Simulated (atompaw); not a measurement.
## Plane-wave convergence, PAW (atompaw) potential for manganese (Mn)

atompaw 4.2.0.5 input, output lines left out:

```
Mn 25
GGA-PBE scalarrelativistic loggrid 1500 logderivrange -8 5 326
4 4 3 0 0 0
4 1 0
3 2 5
0 0 0
c
c
v
v
c
v
v
v
2
1.75 1.30 1.60 1.56
n
n
y
1
n
custom polynom gramschmidtortho gaussian
3 0.5 ultrasoft
1.35
1.75
1.60
1.75
1.35
1.35
```

The pseudo-atom Hamiltonian at the reference potential is diagonalised in spherical Bessel functions j_l(qr) that vanish at 20 bohr, with q² up to the cutoff. All-electron valence levels (Ry): 3s -6.3120, 4s -0.3754, 3p -4.0125, 4p -0.1007, 3d -0.4977.

**Question.** How do the lowest levels (Ry) of each channel move with the cutoff, and are there ghosts?

**Answer.**

```csv
cutoff (Ry),s #1,s #2,s #3,p #1,p #2,d #1,f #1,Σ f·Δε (mRy)
8,-4.6716,-0.3313,0.0076,-1.6054,-0.0405,0.0533,0.1097,20566.5
15,-6.0703,-0.3735,0.0031,-3.7031,-0.0961,0.0502,0.1097,5082.7
21,-6.2923,-0.3751,0.0029,-3.9620,-0.1002,-0.0322,0.1097,2670.6
35,-6.3111,-0.3753,0.0029,-4.0105,-0.1007,-0.4348,0.1097,328.4
50,-6.3118,-0.3754,0.0029,-4.0120,-0.1007,-0.4950,0.1097,16.5
70,-6.3120,-0.3754,0.0028,-4.0124,-0.1007,-0.4961,0.1097,8.7
90,-6.3120,-0.3754,0.0028,-4.0125,-0.1007,-0.4974,0.1097,1.5
120,-6.3120,-0.3754,0.0028,-4.0125,-0.1007,-0.4975,0.1097,0.7
400,-6.3120,-0.3754,0.0028,-4.0125,-0.1007,-0.4977,0.1097,0.0
```

Result: no extra level below or beside the all-electron valence levels (s, p, d, f tested); 10 mRy is reached at 70 Ry and 1 mRy at 100 Ry.

Run time: the atompaw run behind this needed 6.5 s of wall time on one thread (processor not recorded).
